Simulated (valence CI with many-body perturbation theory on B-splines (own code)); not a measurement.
# Energy levels of Fm61+

Computed by relativistic CI+MBPT: three valence electrons over a frozen Dirac-Fock core [Kr], a basis of 7 s, 7 p, 8 d, 6 f, 4 g, 1 h functions for each j, with the one-electron correlation potential Σ1 (screened to all orders), the two-electron term Σ2, the three-electron term Σ3, Breit, model QED; selected single and double excitations, second order for the rest, scaled by the run's own slope (own B-spline code, finite nucleus).

No measured spectrum was set against this ion. As an estimate, large intervals hold to a few tenths of a per cent, small ones and those within an open d or f shell to about a per cent. Excitations out of the core, of the other parity, are not computed and may begin above about 209 eV (a cautious bound); beyond it only levels of the ground parity were kept, without lifetimes.

Levels 1 to 19 of 19, with energies above the lowest level, (4d3/2^3) J=3/2. "Leading %" is the weight of the configuration and term that name the level; weights of strongly mixed levels are sums over their largest components and can fall short. In the jj column 3d3/2^4 stands for four electrons in 3d with j = 3/2.

| No. | Configuration | Term | J | E (eV) | Leading % | Leading jj | Second component |
| --- | --- | --- | --- | --- | --- | --- | --- |
| 1 | 4d³ | ²D | 3/2 | 0.00 | 43 | 4d3/2^3 (100 %) | 39 % 4d³ ⁴F |
| 2 | 4d³ | ⁴F | 5/2 | 85.17 | 78 | 4d3/2^2 4d5/2 (100 %) | 19 % 4d³ ²D |
| 3 | 4d³ | ⁴P | 3/2 | 88.37 | 38 | 4d3/2^2 4d5/2 (100 %) | 35 % 4d³ ⁴F |
| 4 | 4d³ | ²H | 9/2 | 91.38 | 50 | 4d3/2^2 4d5/2 (100 %) | 40 % 4d³ ²G |
| 5 | 4d³ | ²G | 7/2 | 91.72 | 51 | 4d3/2^2 4d5/2 (99 %) | 25 % 4d³ ⁴F |
| 6 | 4d³ | ⁴P | 1/2 | 91.77 | 55 | 4d3/2^2 4d5/2 (100 %) | 44 % 4d³ ²P |
| 7 | 4d³ | ²D | 5/2 | 106.27 | 52 | 4d3/2^2 4d5/2 (99 %) | 25 % 4d³ ²F |
| 8 | 4d³ | ⁴F | 7/2 | 175.50 | 73 | 4d3/2 4d5/2^2 (100 %) | 25 % 4d³ ²G |
| 9 | 4d³ | ⁴F | 9/2 | 178.82 | 47 | 4d3/2 4d5/2^2 (100 %) | 39 % 4d³ ²H |
| 10 | 4d³ | ⁴P | 3/2 | 181.28 | 40 | 4d3/2 4d5/2^2 (100 %) | 36 % 4d³ ²D |
| 11 | 4d³ | ²P | 1/2 | 183.16 | 55 | 4d3/2 4d5/2^2 (100 %) | 44 % 4d³ ⁴P |
| 12 | 4d³ | ⁴P | 5/2 | 183.23 | 49 | 4d3/2 4d5/2^2 (99 %) | 30 % 4d³ ²D |
| 13 | 4d³ | ²H | 11/2 | 184.43 | 100 | 4d3/2 4d5/2^2 (100 %) |  |
| 14 | 4d³ | ²F | 7/2 | 189.35 | 73 | 4d3/2 4d5/2^2 (100 %) | 24 % 4d³ ²G |
| 15 | 4d³ | ²F | 5/2 | 189.65 | 46 | 4d3/2 4d5/2^2 (99 %) | 41 % 4d³ ²D |
| 16 | 4d³ | ²D | 3/2 | 201.79 | 85 | 4d3/2 4d5/2^2 (99 %) | 11 % 4d³ ²P |
| 17 | 4d³ | ²G | 9/2 | 269.20 | 46 | 4d5/2^3 (100 %) | 43 % 4d³ ⁴F |
| 18 | 4d³ | ²P | 3/2 | 276.85 | 46 | 4d5/2^3 (99 %) | 36 % 4d³ ²D |
| 19 | 4d³ | ²D | 5/2 | 282.75 | 57 | 4d5/2^3 (99 %) | 21 % 4d³ ²F |

The ionisation energy to 4d² ³F2 of the next ion comes out as 4071.8 eV (NIST: 4070 ± 12 eV (theoretical)). All 19 levels together are meant to be complete up to 209.16 eV.

The run behind this took 40 s on one thread of Intel Xeon at 2.3 GHz. The host was shared, so the time is rough.
